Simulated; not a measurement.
Total energies of Ru(C5H4Me)(CO)2(SH) (C₈H₈O₂RuS) from the program at LC-ωPBE/def2-TZVP, gas phase (1 Eh = 27.2114 eV = 2625.5 kJ/mol). The reference geometry is relaxed at PBE-D4/def2-SVP.

| state | geometry | energy (Eh) |
| --- | --- | --- |
| charge 0 singlet | reference | -953.09533 |
| charge 1 doublet | reference | -952.81795 |
| charge -1 doublet | reference | -953.09726 |
| charge 0 triplet | relaxed at PBE-D4/def2-SVP | -953.00873 |
| free Ru atom (quintet) | – | -94.81096 |
| free C atom (triplet) | – | -37.82224 |
| free H atom (doublet) | – | -0.50601 |
| free O atom (triplet) | – | -75.04943 |
| free S atom (triplet) | – | -397.99900 |

In the def2 sets Ru takes a core potential; there is no spin–orbit coupling. LC-ωPBE has ω = 0.4 bohr⁻¹. Single mean-field runs in def2-TZVP are fitted with def2-universal-jkfit.

(1) Work out the vertical ionisation energy to the doublet.

(2) Work out the vertical electron affinity, to the doublet.

(3) Give the fundamental gap IE − EA, the Mulliken electronegativity (IE + EA)/2 and the hardness (IE − EA)/2.

(4) Which of the charge 0 states is lowest, and how far above it are the others?

(5) What is the binding energy per atom against free atoms?

(1) E(charge 1 doublet) − E(charge 0 singlet) = -952.81795 − (-953.09533) = 0.27738 Eh = 7.55 eV. For comparison, −ε of the highest occupied level is 8.26 eV at this level, 0.71 eV more.

(2) E(charge 0 singlet) − E(charge -1 doublet) = -953.09533 − (-953.09726) = 0.00193 Eh = 0.05 eV; so near zero that its sign isn't settled. The basis lacks diffuse functions, which makes affinities too small.

(3) From the values in Eh: IE − EA = 0.27738 − 0.00193 = 0.27545 Eh = 7.50 eV; (IE + EA)/2 = 3.80 eV; (IE − EA)/2 = 3.75 eV. The HOMO–LUMO gap of the same run is 9.13 eV, 1.63 eV larger than the fundamental gap.

(4) The singlet. triplet: -953.00873 − (-953.09533) = 0.08660 Eh = 227.4 kJ/mol. A quintet, which d6 allows, wasn't run and may lie lower.

(5) Atoms: 1 × (-94.81096) + 8 × (-37.82224) + 8 × (-0.50601) + 2 × (-75.04943) + 1 × (-397.99900) = -949.53482 Eh. Binding: -949.53482 − (-953.09533) = 3.56051 Eh = 96.89 eV, or 4.84 eV for each of 20 atoms (no zero-point energy, no counterpoise term).

Cost: 4 timed runs behind this (LC-wPBE/def2-TZVP single point; inputs of 20 atoms) needed 6 to 10 s of wall time each, on one NVIDIA H100 GPU, with 2 threads of AMD EPYC 7R13. Launch command: `dft run in.yaml --threads 2 --pin off --events-out ev --progress --plain --max-ram 32768MiB --backend cuda --devices 0, --max-vram 18GiB`. The hosts and some GPUs were shared, and the program was a development build.
